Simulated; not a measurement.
Isomers

Structures of CH4F2Si, closed shell, relaxed at PBE0-D4/def2-TZVP (vibrations not checked; lower isomers may exist, and structures with a doubtful reference or unclear bonds are left out). Computed with an electronic-structure code (basis: def2-TZVPP); correlated methods freeze the cores. B3LYP uses VWN-RPA correlation.

(1) Rank them by CCSD(T) energy, lowest first, and give each one's height above the lowest. Links in brackets join atoms within 1.22 times the sum of their covalent radii (1.1 for two metals). (An estimate is asked for; the value comes from the calculation.)
A.
a complex of CH₃FSi ([F][CH][SiH2]) + HF
```
8
angstrom
F 1.1147 -1.1449 0.3051
C 0.4741 -0.0814 -0.2543
F 3.7326 -0.6007 -0.0287
Si -1.2326 0.0815 -0.3225
H 1.1780 0.6450 -0.6487
H 2.8975 -0.9516 0.1720
H -2.1563 -0.9275 0.2244
H -1.7693 1.2940 -0.9619
```
B.
CH₄F₂Si ([F][CH2][SiH2][F])
```
8
angstrom
F -0.6676 1.1816 -1.3603
C 0.0473 0.9586 -0.1854
Si -0.0275 -0.8876 0.1970
F 0.7967 -1.1328 1.5484
H 1.0746 1.3062 -0.3344
H -0.3998 1.5618 0.6113
H -1.4283 -1.3177 0.4136
H 0.6046 -1.6702 -0.8902
```
C.
a complex of CH₂F₂Si ([F][CH][SiH][F]) + H₂
```
8
angstrom
F -0.3178 1.5934 -1.6977
C 0.0731 1.2294 -0.4572
Si 0.4744 -0.3802 -0.0555
F 0.9343 -0.7300 1.4244
H -1.4326 -2.2814 1.8950
H 0.0990 2.0577 0.2433
H -1.9842 -2.2708 1.3917
H 0.4721 -1.5636 -0.9224
```
D.
CH₄F₂Si ([CH3][SiH]([F])[F])
```
8
angstrom
F 0.9054 -0.9497 1.6416
C -0.8274 0.0549 -0.3302
F 1.8623 -0.6671 -0.7094
Si 0.8783 -0.0134 0.3559
H 1.4447 1.2944 0.7437
H -1.5186 0.4801 0.4014
H -1.1784 -0.9456 -0.5936
H -0.8552 0.6765 -1.2284
```

(2) Do PBE-D4, r2SCAN-D4, PBE0-D4, B3LYP-D4, wB97M-V, HF, MP2 give the same order? (A judgement: the text doesn't fix the answer.)

No T1 diagnostic of these runs exceeds 0.015. The restricted Hartree–Fock reference is unstable towards an unrestricted one at one or more of these structures.

For scale, one of the runs: CCSD(T)/def2-TZVPP, 191 basis functions, launched by `dft run in.yaml --threads 2 --pin off --events-out ev --progress --plain --max-ram 4352MiB`. Hardware: 2 CPU threads of an Arm Neoverse N1, shared host. Wall time 2.1 min; peak host memory 2.1 GiB.

Answers

(1) The calculation gives: D (0.00 kcal/mol), B (67.31 kcal/mol), C (132.83 kcal/mol), A (145.88 kcal/mol). Heights count from the lowest.

(2) The calculation gives: All do.
